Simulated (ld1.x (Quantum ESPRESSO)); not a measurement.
**Scattering properties, PAW potential for polonium**

ld1.x (Quantum ESPRESSO) 7.5 input, shortened:

```
&input
   title='Po', zed=84., rel=1, dft='WC', iswitch=3,
   config='[Xe] 4f14 5d10 6s1.5 6p4.5'
 /
 &inputp
   pseudotype=3, lpaw=.true., tm=.true., lloc=-1, rcloc=1.60,
   nlcc=.true., new_core_ps=.true., rcore=0.60,
   which_augfun='PSQ', rmatch_augfun_nc=.true.
 /
6
5S  1  0   2.00   0.00  1.15  1.25  0.0
6S  2  0   1.50   0.00  1.15  1.25  0.0
5P  2  1   6.00   0.00  1.45  1.70  0.0
6P  3  1   4.50   0.00  1.45  1.70  0.0
5D  3  2  10.00   0.00  0.85  1.10  0.0
5D  3  2   0.00  -1.55  0.85  1.10  0.0
 &test
   configts(1)='5s2 5p6 5d10 6s1.5 6p4.5'
 /
```

The phase is arctan(r·u′/u) with u = r·R(r), unwrapped; energies in Ry, scanned from -15 to 5 Ry. A pole is an energy at which the radial function vanishes at the test radius. The pseudo phase is shifted by a multiple of π to meet the all-electron one at the reference energy, and phase errors are pseudo minus all-electron; the curves can meet again beyond the range given. Levels narrower than the energy grid can be missing from the lists of poles.

```
channel  radius (bohr)  reference energy (Ry)  poles, all-electron  poles, pseudo  unbroken range about the reference energy with phases within 0.05 rad  phase error 1 Ry above the reference energy (rad)
      s           1.85                  -1.28         -12.63, 4.25   -12.63, 4.27                                                        the whole range                                             +0.000
      p           1.85                  -0.44                -7.65    -7.65, 3.48                                                              below 0.8                                             -0.028
      d           1.85                  -2.50                -1.65          -1.65                                                        the whole range                                             +0.000
```

The ghost test of this file was not conclusive. Its overlap operator is not positive definite in a basis up to 400 Ry (lowest eigenvalue s -0.03), so the file is unfit for use: the generalised eigenproblem breaks down once the basis is large enough, and its test numbers describe a broken file.

Phases in the d channel:

```csv
E (Ry),all-electron,pseudo
-15.00,1.424,1.424
-14.52,1.422,1.422
-14.04,1.419,1.419
-13.56,1.416,1.416
-13.08,1.413,1.413
-12.60,1.409,1.409
-12.12,1.405,1.405
-11.64,1.401,1.401
-11.16,1.397,1.397
-10.68,1.392,1.392
-10.20,1.387,1.387
-9.72,1.381,1.381
-9.24,1.375,1.375
-8.76,1.368,1.368
-8.28,1.360,1.360
-7.80,1.351,1.351
-7.32,1.340,1.340
-6.84,1.327,1.327
-6.36,1.312,1.312
-5.88,1.292,1.292
-5.40,1.267,1.267
-4.92,1.230,1.230
-4.44,1.175,1.175
-3.96,1.073,1.073
-3.48,0.828,0.827
-3.00,-0.079,-0.079
-2.52,-1.166,-1.166
-2.04,-1.468,-1.467
-1.56,-1.587,-1.587
-1.08,-1.655,-1.655
-0.60,-1.703,-1.703
-0.12,-1.742,-1.742
0.36,-1.778,-1.779
0.84,-1.815,-1.816
1.32,-1.855,-1.856
1.80,-1.903,-1.903
2.28,-1.961,-1.962
2.76,-2.038,-2.040
3.24,-2.147,-2.150
3.72,-2.311,-2.317
4.20,-2.575,-2.586
4.68,-2.984,-3.002
```

Timing: the calculation behind this took 6.9 s on one thread (processor not recorded).
